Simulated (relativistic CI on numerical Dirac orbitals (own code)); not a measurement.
Lv78+: q coefficients and field-shift factors

Method of calculation: Dirac-Coulomb-Breit CI, separate exchange-only KLI orbitals for each configuration, derivatives by finite differences, unscaled Slater integrals, QED left out (own radial code, finite nucleus).

CI space (outside the closed core [Ar] 3d10): 4s²4p⁶4d², 4s²4p⁶4d4f, 4s²4p⁶4f², 4s²4p⁵4d³, 4s²4p⁴4d⁴, 4s4p⁶4d²4f, 4s²4p⁶4f5s, 4s²4p⁶4d5s. Levels of other configurations are missing.

With x = (α/α₀)² − 1 an excitation energy changes as ω = ω₀ + qx; K = 2q/ω₀ is the relative enhancement. Terms are leading LS components, so labels can repeat. The field-shift factor is F = δν/δ⟨r²⟩ for the transition from the lowest level.

Lowest level 4s²4p⁶4d² ³F2.

```csv
Level,ω₀ (cm⁻¹),q (cm⁻¹),K,F (GHz/fm²)
4s²4p⁶4d² ³P0,137256,15570,0.227,6.82
4s²4p⁶4d² ³F3,1533360,1.64e+06,2.14,624
4s²4p⁶4d² ³P2,1592207,1.642e+06,2.06,626
4s²4p⁶4d² ³P1,1618501,1.648e+06,2.04,629
4s²4p⁶4d² ¹G4,1621279,1.638e+06,2.02,633
4s²4p⁵4d³ ³D°2,2678411,277600,0.207,731
4s²4p⁵4d³ ³P°1,2730732,292700,0.214,750
4s²4p⁵4d³ ³P°0,2732996,278100,0.204,752
4s²4p⁵4d³ ³F°3,2750038,275300,0.2,728
4s²4p⁶4d² ³F4,3114492,3.281e+06,2.11,1250
4s²4p⁶4d² ¹D2,3162149,3.287e+06,2.08,1260
4s²4p⁶4d² ¹S0,3287992,3.291e+06,2,1270
4s²4p⁵4d³ ⁵F°3,4135252,1.907e+06,0.922,1350
4s²4p⁵4d³ ³P°2,4176900,1.909e+06,0.914,1360
4s²4p⁵4d³ ⁵G°4,4178732,1.907e+06,0.913,1350
4s²4p⁵4d³ ⁵D°1,4220031,1.91e+06,0.905,1370
4s²4p⁵4d³ ⁵D°2,4220847,1.919e+06,0.909,1380
4s²4p⁵4d³ ³G°5,4234617,1.903e+06,0.899,1350
4s²4p⁵4d³ ³H°6,4236585,1.895e+06,0.895,1340
4s²4p⁵4d³ ⁵D°0,4238093,1.913e+06,0.903,1370
4s²4p⁵4d³ ³F°4,4240146,1.903e+06,0.898,1380
4s²4p⁵4d³ ³G°3,4242251,1.909e+06,0.9,1370
4s²4p⁵4d³ ³G°4,4290702,1.904e+06,0.888,1370
```

At this charge energies of transitions that change n are usually good to better than 1 %, and those within a shell (Δn = 0) to a few per cent.
